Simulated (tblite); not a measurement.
**Question.** What does the GFN2-xTB structure of `C/C=C\[SiH]1[SiH2][SiH2][SiH2]1` look like in three dimensions?

**Answer.** 
```
atom  x, y, z in Å
C1    -2.0048   -0.5938    0.7834
C2    -2.3864    0.0533   -0.5045
C3    -1.5573    0.5878   -1.3928
Si4    0.3196    0.6813   -1.2740
Si5    1.2242    1.6421    0.6942
Si6    2.2931   -0.3990    1.1828
Si7    1.4755   -1.3359   -0.8172
H8    -0.9279   -0.6070    0.9319
H9    -2.3758   -1.6189    0.8068
H10   -2.4664   -0.0626    1.6167
H11   -3.4567    0.0640   -0.6889
H12   -2.0036    1.0191   -2.2813
H13    0.6914    1.3561   -2.5353
H14    2.1169    2.7933    0.4964
H15    0.2761    2.1399    1.7016
H16    3.7520   -0.3635    1.3472
H17    1.8470   -1.0659    2.4156
H18    0.6722   -2.5607   -0.6928
H19    2.5010   -1.7205   -1.7973
```

Orientation and origin are arbitrary. Atoms count from 1 in this order. Si4 (SiH silicon) has angles from 89.9° to 117.1°. The 4-membered ring Si4–Si5–Si6–Si7 has internal angles of 89.7° to 90.6°; it is almost planar, 0.02 Å rms from its mean plane, widest ring torsion 2°. Si5 (SiH2 silicon) has angles from 89.7° to 117.4°. Si6 (SiH2 silicon) has angles from 90.6° to 116.9°.

Bonds between heavy atoms (Å): C1–C2 1.491, C2=C3 1.327, C3–Si4 1.883, Si4–Si5 2.370, Si5–Si6 2.355, Si6–Si7 2.355, Si4–Si7 2.369.

Computed geometry: GFN2-xTB, gas phase.

Point group: near Cs, missed by 0.09 Å at most; the miss may be what the optimiser left on a soft mode. Its GFN2-xTB frequencies are all real (lowest 49 cm⁻¹). One conformer, not necessarily the lowest (C2–C3–Si4–Si5 -53°). 3 starts were optimised and ended at 0.00, 1.42 and 1.52 kcal/mol (GFN2-xTB); the lowest of these is shown.

Wall times with 19 atoms in the input: GFN2-xTB harmonic vibrations run, 1.1 s; GFN2-xTB geometry optimisation, 1.4 s. They ran on one thread of Arm Neoverse V1. The times give a sense of scale, and aren't a controlled comparison. The hosts were shared with other jobs, which can slow a run.
